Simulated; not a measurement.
Species: La II. Configuration: [Xe] 5d2 (the NIST ground configuration).

Method: Dirac Kohn-Sham, SOGGA, spin-unpolarised, spherical densities, point nucleus; open shells fill j = l - 1/2 first; computed with a radial shooting solver on a logarithmic mesh with Libxc functionals.

Energy parts (eV):
total: -231122.25
kinetic: 247345.50
electron-nucleus: -562229.94
Hartree: 89207.46
exchange-correlation: -5445.27

Orbitals (lengths in bohr, moments of r in powers of bohr; r(max) is where P^2 peaks):
orbital  occ.  eigenvalue (eV)      <r^4>   <1/r>   r(max)  small-component weight
1s1/2       2        -38705.17  1.920e-06   62.00  0.01608                4.44e-02
2s1/2       2        -6162.039  0.0003181   14.59  0.09112                9.61e-03
2p1/2       2        -5812.204  0.0002007   14.57  0.06951                9.65e-03
2p3/2       4        -5399.354  0.0002482   13.25  0.07467                9.09e-03
3s1/2       2        -1320.502    0.01311   5.251   0.2607                2.92e-03
3p1/2       2        -1172.983    0.01225   5.164   0.2473                2.87e-03
3p3/2       4        -1092.533    0.01440   4.835   0.2586                2.71e-03
3d3/2       4        -833.9436    0.01115   4.699   0.2082                2.59e-03
3d5/2       6        -816.7273    0.01172   4.615   0.2114                2.55e-03
4s1/2       2        -269.3025     0.3399   2.172   0.6087                8.96e-04
4p1/2       2        -215.0298     0.4015   2.068   0.6192                8.31e-04
4p3/2       4        -197.8774     0.4694   1.960   0.6434                7.82e-04
4d3/2       4        -108.8801     0.7411   1.741   0.6676                6.40e-04
4d5/2       6        -105.9031     0.7793   1.715   0.6756                6.27e-04
5s1/2       2         -42.4794      11.13  0.8503    1.411                1.98e-04
5p1/2       2         -27.8516      18.92  0.7479    1.547                1.57e-04
5p3/2       4         -25.3763      22.77  0.7094    1.614                1.44e-04
5d3/2       2          -7.1096      173.3  0.4557    2.217                6.10e-05
5d5/2       0          -6.9160      186.7  0.4470    2.253                5.88e-05

The highest occupied level is 5d3/2 at -7.110 eV. The density falls to 0.001 e/bohr^3 at r = 4.39 bohr.

Run time: the run behind this needed 0.2 s on one thread (processor not recorded).
